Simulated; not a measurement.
Results of a calculation; reference values are marked as such.
Question: Neutral roentgenium, [Rn] 5f14 6d10 7s1. Level of theory: non-relativistic Kohn-Sham, exchange-only B88, spin-polarised, spherical densities, point nucleus (a radial shooting solver on a logarithmic mesh with Libxc functionals). Every spin shell is full or empty, so the densities are truly spherical. Functionals are evaluated on that one density, not self-consistently. Rank these orbital-free kinetic functionals by their error against the exact value of the orbitals, and give that value: Thomas-Fermi, TF + vW, TF + vW/5, LC94, APBEK, revAPBEK, Thakkar, Pearson, DePristo-Kress.

Answer: Exact: 40076.4 hartree. From best to worst, with 100 (|E| - |E exact|)/|E exact| (equal figures are ties): LC94 +0.04, APBEK +0.05, revAPBEK +0.17, DePristo-Kress -0.20, Pearson -0.74, Thakkar -0.86, TF + vW/5 +2.20, Thomas-Fermi -4.14, TF + vW +27.55.

The calculation behind this needed 0.31 s (wall time) on one thread (processor not recorded).
